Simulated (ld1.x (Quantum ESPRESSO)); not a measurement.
# Building the TM potential for Ra (LDA (PZ), scalar-relativistic).

The input file (ld1.x (Quantum ESPRESSO) 7.5):

```
&input
   title='Ra', zed=88., rel=1, dft='PZ', iswitch=3,
   config='[Rn] 6d0 7s1.75 7p0',
   nld=3, rlderiv=4.55, eminld=-2.0, emaxld=5.0, deld=0.02
 /
 &inputp
   pseudotype=2, tm=.true., lloc=-1, rcloc=3.05,
   nlcc=.true., new_core_ps=.true., rcore=3.40,
   file_pseudopw='Ra.UPF', file_wfcaegen='ae.wfc', file_wfcncgen='nc.wfc', file_beta='beta', file_chi='chi'
 /
3
7S  1  0   1.75   0.00  3.90  3.90  0.0
7P  2  1   0.00   0.00  3.65  3.65  0.0
6D  3  2   0.00   0.00  4.20  4.20  0.0
 &test
   configts(1)='6d0 7s1.75 7p0'
 /
```

Command:

```bash
ld1.x < Ra.in > Ra.out
```

Output (shortened: banner, matrices, multipoles, cross overlaps and the repeated all-electron block are left out):

```
Program LD1 v.7.5
     --------------------------- All-electron run ----------------------------

     Ra
     scalar relativistic calculation

     atomic number is 88.00
     dft =PZ   lsd =0 sic =0 latt =0  beta=0.20 tr2=1.0E-14
     Exchange-correlation= PZ
                           (   1   1   0   0   0   0   0)
     mesh =1287 r(mesh) =  99.25211 a.u. xmin = -7.00 dx = 0.01250
     1 Ry =  13.60569312 eV, c = 137.03599908

     n l     nl                  e(Ry)          e(Ha)          e(eV)
     1 0     1S 1( 2.00)     -7656.1001     -3828.0501   -104166.5488
     2 0     2S 1( 2.00)     -1407.1866      -703.5933    -19145.7490
     2 1     2P 1( 6.00)     -1185.5922      -592.7961    -16130.8043
     3 0     3S 1( 2.00)      -349.1058      -174.5529     -4749.8259
     3 1     3P 1( 6.00)      -286.8922      -143.4461     -3903.3669
     4 0     4S 1( 2.00)       -85.6596       -42.8298     -1165.4585
     4 1     4P 1( 6.00)       -65.3093       -32.6546      -888.5779
     3 2     3D 1(10.00)      -229.2575      -114.6288     -3119.2077
     5 0     5S 1( 2.00)       -17.9264        -8.9632      -243.9006
     5 1     5P 1( 6.00)       -11.8294        -5.9147      -160.9477
     4 2     4D 1(10.00)       -43.6149       -21.8074      -593.4105
     6 0     6S 1( 2.00)        -2.6843        -1.3421       -36.5212
     5 2     5D 1(10.00)        -5.1886        -2.5943       -70.5939
     4 3     4F 1(14.00)       -20.1496       -10.0748      -274.1497
     6 1     6P 1( 6.00)        -1.3249        -0.6625       -18.0268
     6 2     6D 1( 0.00)        -0.1895        -0.0947        -2.5776
     7 0     7S 1( 1.75)        -0.3311        -0.1655        -4.5044
     7 1     7P 1( 0.00)        -0.1417        -0.0709        -1.9282

     final scf error:  5.4E-15 reached in  26 iterations

     Etot =  -49923.003504 Ry,  -24961.501752 Ha, -679237.065449 eV

     Ekin =   57747.401485 Ry,   28873.700742 Ha,  785693.423251 eV
     Encl = -125617.813381 Ry,  -62808.906690 Ha,-1709117.419642 eV
     Eh   =   18794.514471 Ry,    9397.257235 Ha,  255712.396286 eV
     Exc  =    -847.106078 Ry,    -423.553039 Ha,  -11525.465343 eV

     normalization and overlap integrals

     s(1S/1S) =  1.000000  <r> =   0.0146  <r2> =    0.0003  r(max) =   0.0087
     s(2S/2S) =  1.000000  <r> =   0.0612  <r2> =    0.0045  r(max) =   0.0516
     s(2P/2P) =  1.000000  <r> =   0.0564  <r2> =    0.0039  r(max) =   0.0438
     s(3S/3S) =  1.000000  <r> =   0.1579  <r2> =    0.0285  r(max) =   0.1455
     s(3P/3P) =  1.000000  <r> =   0.1612  <r2> =    0.0301  r(max) =   0.1474
     s(4S/4S) =  1.000000  <r> =   0.3440  <r2> =    0.1335  r(max) =   0.3239
     s(4P/4P) =  1.000000  <r> =   0.3690  <r2> =    0.1546  r(max) =   0.3448
     s(3D/3D) =  1.000000  <r> =   0.1463  <r2> =    0.0250  r(max) =   0.1207
     s(5S/5S) =  1.000000  <r> =   0.7309  <r2> =    0.5974  r(max) =   0.6857
     s(5P/5P) =  1.000000  <r> =   0.8254  <r2> =    0.7653  r(max) =   0.7673
     s(4D/4D) =  1.000000  <r> =   0.3845  <r2> =    0.1702  r(max) =   0.3491
     s(6S/6S) =  1.000000  <r> =   1.6704  <r2> =    3.1225  r(max) =   1.5071
     s(5D/5D) =  1.000000  <r> =   0.9962  <r2> =    1.1309  r(max) =   0.8804
     s(4F/4F) =  1.000000  <r> =   0.3877  <r2> =    0.1772  r(max) =   0.3081
     s(6P/6P) =  1.000000  <r> =   2.0942  <r2> =    4.9549  r(max) =   1.8407
     s(6D/6D) =  1.000000  <r> =   3.9905  <r2> =   18.9616  r(max) =   2.9972
     s(7S/7S) =  1.000000  <r> =   4.5529  <r2> =   23.3207  r(max) =   3.9458
     s(7P/7P) =  1.000000  <r> =   6.3480  <r2> =   45.4759  r(max) =   5.5299

     ------------------------ End of All-electron run ------------------------

     --------------------- Generating NC pseudopotential ---------------------

      Generating local potential from pseudized AE potential:
      Matching radius rcloc =   3.0500

      Local pseudo, rcloc= 3.073 Estimated cut-off energy=     2.60 Ry

      Computing core charge for nlcc:

       r > 3.44 : true rho core
      Core charge pseudized with two Bessel functions
      Integrated core pseudo-charge :   7.07

      Wfc   7S  rcut= 3.946  Using Troullier-Martins method

      Wfc   7P  rcut= 3.661  Using Troullier-Martins method

      Wfc   6D  rcut= 4.148  Using Troullier-Martins method

     ------------------- End of pseudopotential generation -------------------

     Computing logarithmic derivative in   4.55594
     Computing logarithmic derivative in   4.55594
     Computing the partial wave expansion
     R is outside the sphere for l=    0 j= 0.00
     R is outside the sphere for l=    1 j= 0.00
     R is outside the sphere for l=    2 j= 0.00

     ---------------------- Testing the pseudopotential ----------------------

     Ra
     scalar relativistic calculation

     atomic number is 88.00   valence charge is  2.00
     dft =PZ   lsd =0 sic =0 latt =0  beta=0.20 tr2=1.0E-14
     mesh =1287 r(mesh) =  99.25211 xmin = -7.00 dx = 0.01250

     n l     nl             e AE (Ry)        e PS (Ry)    De AE-PS (Ry)
     3 2     6D   1( 0.00)       -0.18945       -0.18945        0.00000
     1 0     7S   1( 1.75)       -0.33107       -0.33107        0.00000
     2 1     7P   1( 0.00)       -0.14172       -0.14172       -0.00000

     eps = 1.1E-17  iter =  4

     Etot =  -49923.003504 Ry,  -24961.501752 Ha, -679237.065449 eV
     Etotps =    -6.101639 Ry,      -3.050819 Ha,     -83.017022 eV

     Ekin =       0.251393 Ry,       0.125696 Ha,       3.420375 eV
     Encl =      -1.769948 Ry,      -0.884974 Ha,     -24.081368 eV
     Ehrt =       0.603955 Ry,       0.301977 Ha,       8.217224 eV
     Ecxc =      -5.563637 Ry,      -2.781819 Ha,     -75.697143 eV
     (Ecc =      -4.990244 Ry,      -2.495122 Ha,     -67.895727 eV)
     Epseu=       0.376599 Ry,       0.188299 Ha,       5.123890 eV

     ---------------------- End of pseudopotential test ----------------------
```

Note: ghost states, extra bound levels that the all-electron valence spectrum of the same l lacks: s at -23.8 eV, p at -4.5 eV. A true bound ghost makes a file unfit for plane-wave use.

Generation and configuration tests took about 2.7 s on one core of a shared server CPU.

Transferability test of the new file with ld1.x, input:

```
&input
   title='Ra', zed=88., rel=1, dft='PZ', iswitch=2,
   config='[Rn] 6d0 7s1.75 7p0'
 /
 &test
   file_pseudo='Ra.UPF', nconf=10,
   configts(1)='6d0 7s1.75 7p0',
   configts(2)='6d0 7s2 7p0',
   configts(3)='6d0 7s1 7p0',
   configts(4)='6d0 7s1.5 7p0',
   configts(5)='6d0 7s0 7p1',
   configts(6)='6d0 7s1 7p1',
   configts(7)='6d0.5 7s1.5 7p0',
   configts(8)='6d1 7s1 7p0',
   configts(9)='6d0 7s1.75 7p0', lsdts(9)=1,
   configts(10)='6d0 7s1 7p0', lsdts(10)=1
 /
```

```bash
ld1.x < Ra.test.in > Ra.test.out
```

Pseudopotential blocks of its output, shortened (energy terms left out):

```
     ---------------------- Testing the pseudopotential ----------------------

     n l     nl             e AE (Ry)        e PS (Ry)    De AE-PS (Ry)
     3 2     6D   1( 0.00)       -0.18945       -0.18945        0.00000
     1 0     7S   1( 1.75)       -0.33107       -0.33107        0.00000
     2 1     7P   1( 0.00)       -0.14172       -0.14172       -0.00000

     eps = 8.6E-16  iter =  3

     Etot =  -49923.003504 Ry,  -24961.501752 Ha, -679237.065451 eV
     Etotps =    -6.101639 Ry,      -3.050819 Ha,     -83.017024 eV

     ---------------------- End of pseudopotential test ----------------------

          ---------------------- Testing the pseudopotential ----------------------

     n l     nl             e AE (Ry)        e PS (Ry)    De AE-PS (Ry)
     3 2     6D   1( 0.00)       -0.10564       -0.10520       -0.00044
     1 0     7S   1( 2.00)       -0.25173       -0.25151       -0.00022
     2 1     7P   1( 0.00)       -0.07775       -0.07752       -0.00024

     eps = 3.2E-15  iter =  5

     Etot =  -49923.076262 Ry,  -24961.538131 Ha, -679238.055375 eV
     Etotps =    -6.174390 Ry,      -3.087195 Ha,     -84.006857 eV
     dEtot_ae =      -0.072758 Ry
     dEtot_ps =      -0.072751 Ry,   Delta E=      -0.000007 Ry

     ---------------------- End of pseudopotential test ----------------------

          ---------------------- Testing the pseudopotential ----------------------

     n l     nl             e AE (Ry)        e PS (Ry)    De AE-PS (Ry)
     3 2     6D   1( 0.00)       -0.46534       -0.46885        0.00351
     1 0     7S   1( 1.00)       -0.58504       -0.58724        0.00220
     2 1     7P   1( 0.00)       -0.35143       -0.35007       -0.00136

     eps = 3.2E-15  iter =  4

     Etot =  -49922.661278 Ry,  -24961.330639 Ha, -679232.409226 eV
     Etotps =    -5.758722 Ry,      -2.879361 Ha,     -78.351407 eV
     dEtot_ae =       0.342226 Ry
     dEtot_ps =       0.342917 Ry,   Delta E=      -0.000690 Ry

     ---------------------- End of pseudopotential test ----------------------

          ---------------------- Testing the pseudopotential ----------------------

     n l     nl             e AE (Ry)        e PS (Ry)    De AE-PS (Ry)
     3 2     6D   1( 0.00)       -0.27772       -0.27847        0.00076
     1 0     7S   1( 1.50)       -0.41339       -0.41382        0.00043
     2 1     7P   1( 0.00)       -0.20911       -0.20899       -0.00012

     eps = 1.3E-15  iter =  4

     Etot =  -49922.910517 Ry,  -24961.455258 Ha, -679235.800295 eV
     Etotps =    -6.008590 Ry,      -3.004295 Ha,     -81.751028 eV
     dEtot_ae =       0.092987 Ry
     dEtot_ps =       0.093049 Ry,   Delta E=      -0.000062 Ry

     ---------------------- End of pseudopotential test ----------------------

          ---------------------- Testing the pseudopotential ----------------------

     n l     nl             e AE (Ry)        e PS (Ry)    De AE-PS (Ry)
     3 2     6D   1( 0.00)       -0.53016       -0.54905        0.01889  !
     1 0     7S   1( 0.00)       -0.63767       -0.65064        0.01297  !
     2 1     7P   1( 1.00)       -0.40143       -0.40427        0.00283

     eps = 7.0E-15  iter = 12

     Etot =  -49922.427197 Ry,  -24961.213598 Ha, -679229.224392 eV
     Etotps =    -5.518170 Ry,      -2.759085 Ha,     -75.078530 eV
     dEtot_ae =       0.576307 Ry
     dEtot_ps =       0.583469 Ry,   Delta E=      -0.007161 Ry

     ---------------------- End of pseudopotential test ----------------------

          ---------------------- Testing the pseudopotential ----------------------

     n l     nl             e AE (Ry)        e PS (Ry)    De AE-PS (Ry)
     3 2     6D   1( 0.00)       -0.17351       -0.17619        0.00268
     1 0     7S   1( 1.00)       -0.30886       -0.31067        0.00181
     2 1     7P   1( 1.00)       -0.12234       -0.12274        0.00040

     eps = 4.6E-16  iter =  7

     Etot =  -49922.896585 Ry,  -24961.448292 Ha, -679235.610741 eV
     Etotps =    -5.994334 Ry,      -2.997167 Ha,     -81.557072 eV
     dEtot_ae =       0.106919 Ry
     dEtot_ps =       0.107304 Ry,   Delta E=      -0.000385 Ry

     ---------------------- End of pseudopotential test ----------------------

          ---------------------- Testing the pseudopotential ----------------------

     n l     nl             e AE (Ry)        e PS (Ry)    De AE-PS (Ry)
     3 2     6D   1( 0.50)       -0.09740       -0.09604       -0.00137
     1 0     7S   1( 1.50)       -0.24536       -0.24511       -0.00025
     2 1     7P   1( 0.00)       -0.07630       -0.07553       -0.00078

     eps = 2.4E-17  iter =  7

     Etot =  -49923.002840 Ry,  -24961.501420 Ha, -679237.056414 eV
     Etotps =    -6.100505 Ry,      -3.050252 Ha,     -83.001594 eV
     dEtot_ae =       0.000664 Ry
     dEtot_ps =       0.001134 Ry,   Delta E=      -0.000470 Ry

     ---------------------- End of pseudopotential test ----------------------

          ---------------------- Testing the pseudopotential ----------------------

     n l     nl             e AE (Ry)        e PS (Ry)    De AE-PS (Ry)
     3 2     6D   1( 1.00)       -0.09155       -0.09005       -0.00150
     1 0     7S   1( 1.00)       -0.24081       -0.24101        0.00020
     2 1     7P   1( 0.00)       -0.07617       -0.07476       -0.00141

     eps = 5.3E-15  iter =  8

     Etot =  -49922.928615 Ry,  -24961.464307 Ha, -679236.046536 eV
     Etotps =    -6.025464 Ry,      -3.012732 Ha,     -81.980616 eV
     dEtot_ae =       0.074889 Ry
     dEtot_ps =       0.076175 Ry,   Delta E=      -0.001286 Ry

     ---------------------- End of pseudopotential test ----------------------

          ---------------------- Testing the pseudopotential ----------------------

     n l     nl             e AE (Ry)        e PS (Ry)    De AE-PS (Ry)
     3 2     6D   1( 0.00)       -0.19232       -0.19240        0.00008
     1 0     7S   1( 1.00)       -0.33456       -0.33457        0.00001
     2 1     7P   1( 0.00)       -0.14411       -0.14410       -0.00001
     3 2     6D   2( 0.00)       -0.18632       -0.18624       -0.00008
     1 0     7S   2( 0.75)       -0.32728       -0.32728        0.00000
     2 1     7P   2( 0.00)       -0.13910       -0.13911        0.00000

     eps = 6.0E-15  iter =  4

     Etot =  -49923.003958 Ry,  -24961.501979 Ha, -679237.071635 eV
     Etotps =    -6.102093 Ry,      -3.051047 Ha,     -83.023207 eV
     dEtot_ae =      -0.000455 Ry
     dEtot_ps =      -0.000454 Ry,   Delta E=      -0.000000 Ry

     ---------------------- End of pseudopotential test ----------------------

          ---------------------- Testing the pseudopotential ----------------------

     n l     nl             e AE (Ry)        e PS (Ry)    De AE-PS (Ry)
     3 2     6D   1( 0.00)       -0.47807       -0.48224        0.00417
     1 0     7S   1( 1.00)       -0.60141       -0.60366        0.00225
     2 1     7P   1( 0.00)       -0.36405       -0.36292       -0.00113
     3 2     6D   2( 0.00)       -0.44444       -0.44841        0.00397
     1 0     7S   2( 0.00)       -0.55714       -0.56060        0.00346
     2 1     7P   2( 0.00)       -0.32597       -0.32527       -0.00071

     eps = 3.6E-15  iter =  4

     Etot =  -49922.671348 Ry,  -24961.335674 Ha, -679232.546246 eV
     Etotps =    -5.768638 Ry,      -2.884319 Ha,     -78.486320 eV
     dEtot_ae =       0.332155 Ry
     dEtot_ps =       0.333001 Ry,   Delta E=      -0.000845 Ry

     ---------------------- End of pseudopotential test ----------------------
```
